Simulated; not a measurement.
Values are calculated unless marked as measured or tabulated.
Charge is removed step by step from the 6s1/2 level of the protactinium ion Pa3+, starting from [Rn] 5f2. Code: a radial shooting solver on a logarithmic mesh with Libxc functionals. Model: Dirac Kohn-Sham, PBE, spin-unpolarised, spherical densities, point nucleus; open shells fill j = l - 1/2 first.

removed (e),E - E(0) (eV),eigenvalue (eV),E minus straight line (eV)
0,0.000,-67.471,0.000
0.1,6.812,-68.766,-0.593
0.2,13.753,-70.068,-1.056
0.3,20.826,-71.378,-1.388
0.4,28.029,-72.695,-1.589
0.5,35.365,-74.018,-1.658
0.6,42.833,-75.348,-1.594
0.7,50.435,-76.685,-1.397
0.8,58.170,-78.028,-1.066
0.9,66.040,-79.377,-0.601
1,74.046,-80.731,0.000

Removing the whole electron costs 74.046 eV by Delta-SCF, against 67.471 eV from minus the eigenvalue at the starting occupation. Slater's transition state (half an electron removed) gives 74.018 eV. Integrating minus the eigenvalue over the occupation (Janak's theorem) gives 74.046 eV. The mean slope of the eigenvalue, de/dn, is 13.3 eV per electron.

Time and hardware: 11 timed runs behind this took 0.16 to 0.17 s of wall time each (median 0.16 s), on one thread (processor not recorded).
